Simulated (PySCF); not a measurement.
Method: M06-2X/def2-TZVP // PBE0-D3(BJ)/def2-SVP (PySCF). Isolated molecules, 0 K electronic values unless said otherwise. One relaxed conformer stands for a flexible species; it need not be the lowest. 

Reference species (SMILES): `CO[Si](I)(I)OC` (C–O–Si–I torsion 180°, I–Si–O–C torsion -62°) (neutral, multiplicity 1).

| Property | Result |
|---|---|
| HOMO–LUMO gap | 8.31 eV |
| HOMO | -8.68 eV |

Changed species: `I[Si](OC)(OC)OC` (1 of 4 OCH3 replaced by I; the reference has 2 of 4 OCH3 replaced by I).

### Question
Predict the effect on the HOMO–LUMO gap and HOMO.

### Answer
the HOMO–LUMO gap rises by 1.55 eV, to 9.86 eV; the HOMO falls by 0.13 eV, to -8.81 eV.
